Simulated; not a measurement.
Saddle point of CH13FO3Si4, closed shell (CH₁₂O₃Si₄ ([CH3][Si]([O][SiH3])([O][SiH3])[O][SiH3]) + HF → CH₉FO₂Si₃ ([CH3][Si]([F])([O][SiH3])[O][SiH3]) + SiH₄O ([OH][SiH3]); bonds formed: Si1–F10, O2–H9; bonds broken: Si1–O2, H9–F10), PBE0-D4/def2-TZVP structure:

```csv
atom,x (Å),y (Å),z (Å)
Si1,-0.0498,0.1621,0.4264
O2,1.1452,-0.7232,-0.6503
Si3,2.7122,-1.3340,-0.6142
O4,-0.2275,1.7528,0.1301
Si5,-0.9498,2.6620,-1.0392
O6,-1.2872,-0.7303,0.9931
Si7,-2.6614,-1.3821,0.3583
C8,1.0949,0.1858,1.8987
H9,0.4283,-0.6815,-1.4154
F10,-0.8169,-0.1382,-1.3773
H11,2.7873,-2.3625,0.4441
H12,2.9382,-1.9172,-1.9543
H13,3.6447,-0.2195,-0.3452
H14,-0.2270,2.5389,-2.3302
H15,-2.3770,2.3009,-1.2156
H16,-0.8601,4.0714,-0.5785
H17,-3.5007,-0.3592,-0.3100
H18,-3.4141,-1.9516,1.5057
H19,-2.3400,-2.4796,-0.5886
H20,2.0183,0.7353,1.6954
H21,1.3487,-0.8216,2.2397
H22,0.5939,0.6915,2.7271
```

Energies are electronic, without zero-point energy. Barriers and step energies count from the start structure reached by relaxing down the imaginary mode; all methods use the PBE0-D4 structures, on which another method's saddle can fall below an end. Computed with an electronic-structure code (basis: def2-TZVPP, with def2-QZVPP for the basis limit); correlated methods freeze the cores. B3LYP uses VWN-RPA correlation. Extrapolation: Hartree–Fock as exp(−7.88 √X), correlation as X^−2.97.

```csv
method,barrier (kcal/mol),step energy (kcal/mol)
SPW92,?,-2.37
PBE-D4,25.38,-4.13
BLYP-D4,28.44,-4.38
r2SCAN-D4,26.52,-4.75
B97M-V,?,-6.25
PBE0-D4,28.17,-4.04
B3LYP-D4,30.25,-4.41
r2SCAN0-D4,28.60,-4.52
BHLYP-D4,32.86,-4.57
CAM-B3LYP-D4,29.31,-4.54
wB97X-V,28.41,-4.60
wB97M-V,27.20,-4.55
B2PLYP,30.11,-4.99
PBE-QIDH,?,-3.95
RPA on PBE,29.20,-4.13
HF,41.06,-7.38
MP2,29.24,-3.24
CCSD,31.55,-4.38
CCSD(T),29.63,-3.85
```

(1) Fill in the withheld barriers. (To be estimated.)

T1 diagnostic: at most 0.013.

Answers

(1) Computed: B97M-V 28.69; PBE-QIDH 29.14; SPW92 18.37 kcal/mol. Each is the energy of the saddle less that of the start structure, by the same method.

For comparison, the barrier by CCSD(T) at an estimated basis limit (MP2 extrapolated from triple and quadruple zeta, plus CCSD(T) − MP2 in triple zeta) is 29.55 kcal/mol.

Steps of this kind, hydrogen fluoride cutting a network bond, underlie vapour etching and the fluorination step of atomic layer etching. Here a small cluster stands in for the surface site.

Labels in which every atom is bracketed show which atoms are joined, not bond orders.

For scale, one of the runs: CCSD(T)/def2-TZVPP, 505 basis functions, launched by `dft run in.yaml --threads 5 --pin off --events-out ev --progress --plain --max-ram 66560MiB --backend cuda --devices 0, --max-vram 37GiB`. Time: 64 s of wall clock on 5 CPU threads of an AMD EPYC 7R13 and a share of one NVIDIA H100; the host was shared. Peak host memory: 2.4 GiB.
